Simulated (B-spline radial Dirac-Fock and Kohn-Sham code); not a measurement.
# The M4-N67N67 Auger spectrum of Cm

System: the free curium atom, configuration [Rn] 5f7 7s2 7p1 (an excited configuration).

Calculated with a radial B-spline solver, using multi-electron Dirac-Fock with separately optimised hole states, Breit and Lamb-shift corrections added in first order. The two-hole levels come from diagonalising the Coulomb interaction among the jj configurations; intensities are independent-particle Coulomb rates. Kinetic energies are from the vacuum level. Correlation energy is missing from these numbers. Open outer shells are spectators and are not coupled to the holes.

```
kinetic energy (eV)  J  leading jj holes (weight)  leading LS term (weight)  intensity (%)
             3185.0  0                N6N6 (0.94)                ¹S0 (0.67)            0.8
             3198.0  2                N6N6 (0.94)                ¹D2 (0.47)            4.4
             3203.4  4                N6N6 (0.99)                ³H4 (0.67)           20.5
             3207.2  1                N6N7 (1.00)                ³P1 (1.00)            0.5
             3208.9  6                N6N7 (0.97)                ¹I6 (0.95)           50.9
             3210.7  2                N6N7 (0.91)                ³P2 (0.57)            0.9
             3215.1  0                N7N7 (0.94)                ³P0 (0.67)            0.0
             3216.0  3                N6N7 (1.00)                ³F3 (1.00)            2.6
             3216.4  4                N6N7 (0.99)                ³F4 (0.36)            7.4
             3218.4  5                N6N7 (1.00)                ³H5 (1.00)           11.1
             3224.4  2                N7N7 (0.96)                ¹D2 (0.52)            0.3
             3230.1  4                N7N7 (1.00)                ³F4 (0.60)            0.2
             3231.7  6                N7N7 (0.97)                ³H6 (0.95)            0.2
```

The strongest line, by its leading LS label ¹I6, lies at 3208.9 eV. The mean weight of the leading component is 0.97 in jj and 0.73 in LS coupling, so jj labels describe these levels better.
